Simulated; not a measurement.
A set of 12 reactions (substitution), with CCSD(T)/CBS values in kJ/mol:

```
                                                                       reaction     ΔE
                                            `O=COCS` + `OCF` → `FCOCS` + `O=CO`   -2.5
                                 `NC[SiH](N)F` + `N=CO` → `N=COCN` + `N[SiH2]F`   74.4
`C[O][Y]([NH2])[NH2]` + `C[S][Ge][OH]` → `C[O][Ge][S]C` + `[NH2][Y]([NH2])[OH]`    2.5
                                    `BC[SiH](F)Cl` + HCl → `BCCl` + `F[SiH2]Cl`   97.8
            `C[CH2][Ga]([Cl])[Cl]` + `CCCCO` → `CCCCOC` + `[CH3][Ga]([Cl])[Cl]`   29.3
           `C[CH2][Ga]([Cl])[Cl]` + `B[SiH2]O` → `B[SiH2]OCC` + `[Cl][GaH][Cl]`   80.0
                                `C=[C](O)[AlH2]` + NH₃ → `C=[C](N)[AlH2]` + H₂O  -20.4
                                    `CC(O)[SeH]` + `BNC` → `BN(C)C` + `OC[SeH]`   27.8
                  `[OH][AlH][CH2]O[SiH3]` + H₂S → `[OH][AlH][CH2]S` + `O[SiH3]`  -59.4
                       `COB(C)Br` + `C[O][Sn][OH]` → `C[O][Sn][O]C` + `CB(O)Br`   11.5
                     `FC(F)(Cl)C(Cl)(Cl)Cl` + HBr → `ClC(Cl)(Cl)Br` + `FC(F)Cl`   39.6
         `C[As]1N[SiH2]1` + `S[SiH](Cl)Cl` → `CS[SiH](Cl)Cl` + `N1[SiH2][AsH]1`   22.1
```

Isolated molecules relaxed with PBE0-D4/def2-TZVP; ΔE leaves out vibrations. CCSD(T)/CBS adds triple-zeta CCSD(T) − MP2 to the extrapolated MP2 energy (def2 sets, frozen cores). This one scheme is used for every species. Functionals use def2-TZVPP. B3LYP here is the variant with VWN-RPA as its local correlation; programs differ in this. def2 core potentials past Kr. For As, Br, Ga, Ge, Se, Sn, Y outer-core shells are correlated without core-valence functions, which leaves a few kJ/mol of doubt a bond. Scalar relativity is left out up to krypton. One conformer a species, not always the lowest.

Q: Give the mean, mean absolute and largest difference (level minus CCSD(T)/CBS, kJ/mol) for: r2SCAN-D4, PBE0-D4, B3LYP-D4, ωB97X-V, ωB97M-V, B2PLYP, PBE, r2SCAN, PBE0, B3LYP, MP2/def2-TZVPP, SCS-MP2/def2-TZVPP, CCSD/def2-TZVPP, SCS-MP2/def2-QZVPP. (An estimate is asked.)

A: the program gave:
```csv
level,mean,mean absolute,largest
r2SCAN-D4,-1.0,3.1,-8.5
PBE0-D4,-1.4,2.4,-7.4
B3LYP-D4,-3.3,4.6,-11.2
ωB97X-V,-1.9,4.2,-14.3
ωB97M-V,-0.4,2.7,-10.3
B2PLYP,-3.2,4.2,-9.3
PBE,-3.4,5.4,-16.4
r2SCAN,-1.3,2.9,-8.6
PBE0,-2.5,3.4,-8.3
B3LYP,-5.1,6.7,-16.8
MP2/def2-TZVPP,0.4,1.9,5.1
SCS-MP2/def2-TZVPP,-1.5,2.4,-4.6
CCSD/def2-TZVPP,-0.3,2.6,-7.4
SCS-MP2/def2-QZVPP,-1.6,2.0,-5.8
```

The largest T1 diagnostic in the set is 0.017, for `C[O][Sn][OH]` (customary mark 0.02).

CCSD(T)/CBS is a level of theory with its own doubt, and the functionals carry their triple-zeta basis error, so these figures describe this set and don't rank the functionals.

Wall times of runs on species here (2 to 18 atoms): PBE0-D4/def2-TZVPP single point (47 runs), 0.2 to 9.5 s each on 2 to 4 threads, plus one NVIDIA H100 GPU for 2 of the runs; B97M-V/def2-TZVPP single point (43 runs), 0.55 to 22 s each on 2 to 4 threads, plus one NVIDIA H100 GPU for 2 of the runs; MP2/def2-QZVPP single point (37 runs), 4.3 to 82 s each on 2 to 4 threads, plus one NVIDIA H100 GPU for 3 of the runs; PBE0-D4/def2-TZVP vibrational analysis (42 runs), 0.8 s to 8.4 min each on 2 to 4 threads, plus one NVIDIA H100 GPU for one of the runs. They ran on various AMD EPYC, Arm Neoverse and Intel Xeon processors (where recorded). Some hosts and some GPUs were shared, so the times are rough. The program was a development build.
